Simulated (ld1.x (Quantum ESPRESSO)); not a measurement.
U (Z = 92): PAW pseudisation with PW91, non-relativistic reference atom.

ld1.x (Quantum ESPRESSO) 7.5 was run on this input:

```
&input
   title='U', zed=92., rel=0, dft='PW91', iswitch=3,
   config='[Rn] 5f3 6d1 7s0 7p0',
   nld=4, rlderiv=3.85, eminld=-6.0, emaxld=5.0, deld=0.02
 /
 &inputp
   pseudotype=3, lpaw=.true., tm=.true., lloc=-1, rcloc=2.05,
   nlcc=.false.,
   which_augfun='PSQ', rmatch_augfun_nc=.true.,
   file_pseudopw='U.UPF', file_wfcaegen='ae.wfc', file_wfcncgen='nc.wfc', file_beta='beta', file_chi='chi', file_wfcusgen='us.wfc'
 /
8
6S  1  0   2.00   0.00  2.25  2.95  0.0
7S  2  0   0.00   0.00  2.25  2.95  0.0
6P  2  1   6.00   0.00  2.40  2.90  0.0
7P  3  1   0.00   0.00  2.40  2.90  0.0
6D  3  2   1.00   0.00  2.70  3.55  0.0
6D  3  2   0.00  -0.30  2.70  3.55  0.0
5F  4  3   3.00   0.00  0.75  1.00  0.0
5F  4  3   0.00   1.60  0.75  1.00  0.0
 &test
   configts(1)='5f3 6s2 6p6 6d1 7s0 7p0'
 /
```

Command:

```bash
ld1.x < U.in > U.out
```

Resulting log (shortened: banner, matrices, multipoles, cross overlaps and the repeated all-electron block are left out):

```
Program LD1 v.7.5
     --------------------------- All-electron run ----------------------------

     U

     atomic number is 92.00
     dft =PW91   lsd =0 sic =0 latt =0  beta=0.20 tr2=1.0E-14
     Exchange-correlation= PW91
                           (   1   4   2   2   0   0   0)
     mesh =1291 r(mesh) =  99.80432 a.u. xmin = -7.00 dx = 0.01250
     1 Ry =  13.60569312 eV

     n l     nl                  e(Ry)          e(Ha)          e(eV)
     1 0     1S 1( 2.00)     -7384.4824     -3692.2412   -100471.0013
     2 0     2S 1( 2.00)     -1281.1263      -640.5632    -17430.6115
     2 1     2P 1( 6.00)     -1239.5067      -619.7533    -16864.3477
     3 0     3S 1( 2.00)      -323.2828      -161.6414     -4398.4864
     3 1     3P 1( 6.00)      -302.9272      -151.4636     -4121.5348
     4 0     4S 1( 2.00)       -82.0470       -41.0235     -1116.3068
     4 1     4P 1( 6.00)       -72.6601       -36.3300      -988.5910
     3 2     3D 1(10.00)      -264.8815      -132.4407     -3603.8958
     5 0     5S 1( 2.00)       -18.5602        -9.2801      -252.5250
     5 1     5P 1( 6.00)       -14.9390        -7.4695      -203.2550
     4 2     4D 1(10.00)       -55.1595       -27.5798      -750.4835
     6 0     6S 1( 2.00)        -3.5278        -1.7639       -47.9988
     5 2     5D 1(10.00)        -8.6236        -4.3118      -117.3302
     4 3     4F 1(14.00)       -30.9321       -15.4661      -420.8533
     6 1     6P 1( 6.00)        -2.5183        -1.2592       -34.2639
     5 3     5F 1( 3.00)        -1.6101        -0.8050       -21.9059
     6 2     6D 1( 1.00)        -1.1040        -0.5520       -15.0207
     7 0     7S 1( 0.00)        -0.9471        -0.4735       -12.8854
     7 1     7P 1( 0.00)        -0.7257        -0.3628        -9.8735

     final scf error:  6.6E-15 reached in  29 iterations

     Etot =  -51339.740334 Ry,  -25669.870167 Ha, -698512.752003 eV

     Ekin =   51329.160890 Ry,   25664.580445 Ha,  698368.811330 eV
     Encl = -121699.402903 Ry,  -60849.701452 Ha,-1655804.729156 eV
     Eh   =   19904.260363 Ry,    9952.130181 Ha,  270811.258336 eV
     Exc  =    -873.758684 Ry,    -436.879342 Ha,  -11888.092513 eV

     normalization and overlap integrals

     s(1S/1S) =  1.000000  <r> =   0.0164  <r2> =    0.0004  r(max) =   0.0109
     s(2S/2S) =  1.000000  <r> =   0.0688  <r2> =    0.0055  r(max) =   0.0588
     s(2P/2P) =  1.000000  <r> =   0.0580  <r2> =    0.0041  r(max) =   0.0458
     s(3S/3S) =  1.000000  <r> =   0.1713  <r2> =    0.0334  r(max) =   0.1597
     s(3P/3P) =  1.000000  <r> =   0.1624  <r2> =    0.0305  r(max) =   0.1500
     s(4S/4S) =  1.000000  <r> =   0.3657  <r2> =    0.1504  r(max) =   0.3467
     s(4P/4P) =  1.000000  <r> =   0.3652  <r2> =    0.1510  r(max) =   0.3467
     s(3D/3D) =  1.000000  <r> =   0.1408  <r2> =    0.0231  r(max) =   0.1169
     s(5S/5S) =  1.000000  <r> =   0.7564  <r2> =    0.6383  r(max) =   0.7158
     s(5P/5P) =  1.000000  <r> =   0.7891  <r2> =    0.6977  r(max) =   0.7432
     s(4D/4D) =  1.000000  <r> =   0.3615  <r2> =    0.1500  r(max) =   0.3339
     s(6S/6S) =  1.000000  <r> =   1.6844  <r2> =    3.1631  r(max) =   1.5345
     s(5D/5D) =  1.000000  <r> =   0.8792  <r2> =    0.8765  r(max) =   0.8011
     s(4F/4F) =  1.000000  <r> =   0.3487  <r2> =    0.1419  r(max) =   0.2839
     s(6P/6P) =  1.000000  <r> =   1.8864  <r2> =    3.9883  r(max) =   1.6959
     s(5F/5F) =  1.000000  <r> =   1.2972  <r2> =    2.0301  r(max) =   0.9908
     s(6D/6D) =  1.000000  <r> =   2.6570  <r2> =    8.0791  r(max) =   2.2050
     s(7S/7S) =  1.000000  <r> =   4.0024  <r2> =   17.7496  r(max) =   3.6811
     s(7P/7P) =  1.000000  <r> =   4.6306  <r2> =   23.7066  r(max) =   4.3306

     ------------------------ End of All-electron run ------------------------

     --------------------- Generating PAW atomic setup --------------------

      Generating local potential from pseudized AE potential:
      Matching radius rcloc =   2.0500

      Local pseudo, rcloc= 2.071 Estimated cut-off energy=     5.59 Ry

      Computing core charge for PAW:

       r > 1.18 : true rho core
       r < 1.18 : rho core = a sin(br)/r    a=  19.30  b=   2.29

      Integrated core pseudo-charge :  12.60
      Wfc-us  6S rcutus= 2.939  Estimated cut-off energy=     6.64 Ry
      Wfc-us  7S rcutus= 2.939  Estimated cut-off energy=    13.51 Ry
      Wfc-us  6P rcutus= 2.867  Estimated cut-off energy=    10.46 Ry
      Wfc-us  7P rcutus= 2.867  Estimated cut-off energy=    19.28 Ry
      Wfc-us  6D rcutus= 3.590  Estimated cut-off energy=     9.22 Ry
      Wfc-us  6D rcutus= 3.590  Estimated cut-off energy=    15.85 Ry
      Wfc-us  5F rcutus= 1.003  Estimated cut-off energy=   151.29 Ry
      Wfc-us  5F rcutus= 1.003  Estimated cut-off energy=   158.12 Ry

     Required augmentation: PSQ   radius:    3.550000

     Q pseudized with Bessel functions
     Expected ecutrho=     947.1948 due to l1=  3   l2=  3

     Estimated PAW energy = -954.294364 Ryd

     ------------------- End of pseudopotential generation -------------------

     Computing logarithmic derivative in   3.84580
     Message from routine run_pseudo:
     Warning: convergence not achieved
     Computing logarithmic derivative in   3.84580
     Computing the partial wave expansion
     R is outside the sphere for l=    0 j= 0.00
     R is outside the sphere for l=    0 j= 0.00
     R is outside the sphere for l=    1 j= 0.00
     R is outside the sphere for l=    1 j= 0.00
     R is outside the sphere for l=    2 j= 0.00
     R is outside the sphere for l=    2 j= 0.00
     R is outside the sphere for l=    3 j= 0.00
     R is outside the sphere for l=    3 j= 0.00

     ---------------------- Testing the pseudopotential ----------------------

     U

     atomic number is 92.00   valence charge is 14.00
     dft = SLA  PW   GGX  GGC   lsd =0 sic =0 latt =0  beta=0.20 tr2=1.0E-14
     mesh =1291 r(mesh) =  99.80432 xmin = -7.00 dx = 0.01250

     n l     nl             e AE (Ry)        e PS (Ry)    De AE-PS (Ry)
     4 3     5F   1( 3.00)       -1.61005       -1.61005        0.00000
     1 0     6S   1( 2.00)       -3.52785       -3.52785        0.00000
     2 1     6P   1( 6.00)       -2.51835       -2.51835        0.00000
     3 2     6D   1( 1.00)       -1.10400       -1.10400        0.00000
     2 0     7S   1( 0.00)       -0.94706       -0.94706        0.00000
     3 1     7P   1( 0.00)       -0.72569       -0.72569        0.00000

     eps = 1.7E-13  iter =201

     Etot =  -51339.740334 Ry,  -25669.870167 Ha, -698512.752003 eV
     Etotps =  -954.294364 Ry,    -477.147182 Ha,  -12983.836266 eV

     Ekin =     201.571590 Ry,     100.785795 Ha,    2742.521198 eV
     Encl =    -355.535807 Ry,    -177.767903 Ha,   -4837.311079 eV
     Ehrt =      73.428536 Ry,      36.714268 Ha,     999.046126 eV
     Ecxc =    -873.758683 Ry,    -436.879342 Ha,  -11888.092510 eV

     ---------------------- End of pseudopotential test ----------------------
```

Note: ghost state, extra bound levels that the all-electron valence spectrum of the same l lacks: s at -26.4 eV (p, d not tested). A true bound ghost makes a file unfit for plane-wave use. Its overlap operator is not positive definite in a basis up to 400 Ry (lowest eigenvalue p -0.01, d -0.45), so the file is unfit for use: the generalised eigenproblem breaks down once the basis is large enough, and its test numbers describe a broken file.

Generation and configuration tests took about 8.2 s on one core of a shared server CPU.
